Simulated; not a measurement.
Two isomers of C3H8BCl: A = `CBC(C)Cl`, B = `BC(C)(C)Cl`.

Calculated with an electronic-structure code (gas phase, PBE0-D4/def2-TZVP geometries, no zero-point term in ΔE). CCSD(T)/CBS adds triple-zeta CCSD(T) − MP2 to the extrapolated MP2 energy (def2 sets, frozen cores). Functionals use def2-TZVPP. B3LYP here is the variant with VWN-RPA as its local correlation; programs differ in this. Each species was taken in one conformer, which may not be the lowest. Close contacts that the SMILES don't draw, and that count in the energies: Cl···B 2.30 Å in `CBC(C)Cl`; Cl···B 2.09 Å in `BC(C)(C)Cl`.

A:

Z-matrix (Å, degrees):
```
C
B 1 1.561
H 1 1.092 2 112.4
H 1 1.092 2 115.4 3 -125.6
H 1 1.100 2 106.7 3 115.5
C 2 1.570 1 123.2 3 142.5
Cl 2 2.295 1 112.7 3 82.8
H 2 1.198 1 120.3 3 -40.9
C 6 1.501 2 123.2 1 16.7
H 6 1.089 2 115.8 1 162.1
H 9 1.092 6 112.1 2 -160.4
H 9 1.090 6 111.8 2 -38.2
H 9 1.095 6 108.3 2 80.7
```

B:

Z-matrix (Å, degrees):
```
B
Cl 1 2.092
C 1 1.561 2 60.9
H 1 1.195 2 107.5 3 -113.9
H 1 1.195 2 107.5 3 113.9
C 3 1.500 1 120.5 2 102.3
C 3 1.500 1 120.5 2 -102.3
H 6 1.089 3 111.7 1 -28.9
H 6 1.095 3 107.5 1 89.3
H 6 1.093 3 112.3 1 -152.3
H 7 1.089 3 111.7 1 28.9
H 7 1.095 3 107.5 1 -89.3
H 7 1.093 3 112.3 1 152.3
```

Problem. Which is lower in electronic energy at CCSD(T)/CBS, and by how much? (Best estimate.)

Solution. The calculation gave: A, by 7.1 kcal/mol.

Problem. Give E(B) − E(A) in kcal/mol with ωB97M-V, HF/def2-TZVPP, r2SCAN-D4, CCSD/def2-TZVPP, B3LYP, PBE-D4, B2PLYP. (Estimate.)

Solution. The program gave: ωB97M-V 7.3, HF/def2-TZVPP 9.7, r2SCAN-D4 7.1, CCSD/def2-TZVPP 7.7, B3LYP 8.4, PBE-D4 6.8, B2PLYP 7.7. None reverses the order clearly.

Largest T1 diagnostic: 0.011.

In def2-TZVPP, CCSD(T) changes the Hartree–Fock value by −2.7 kcal/mol (the triples alone add −0.7 kcal/mol) and MP2 changes it by −3.2 kcal/mol.

Wall-clock times of runs on species here (13 atoms): PBE-D4/def2-TZVPP single point (2 runs), 2.9 to 4.8 s each; PBE0-D4/def2-TZVPP single point (2 runs), 3.3 to 5.5 s each; r2SCAN-D4/def2-TZVPP single point (2 runs), 5.5 to 9 s each; wB97M-V/def2-TZVPP single point (2 runs), 13 to 22 s each; PBE0-D4/def2-TZVP relaxation (2 runs), 31 to 46 s each; CCSD(T)/def2-TZVPP single point (2 runs), 3.4 to 5.8 min each. They ran on 4 threads of Arm Neoverse N1 or Arm Neoverse V1. The hosts were shared, so the times are rough. The program was a development build.
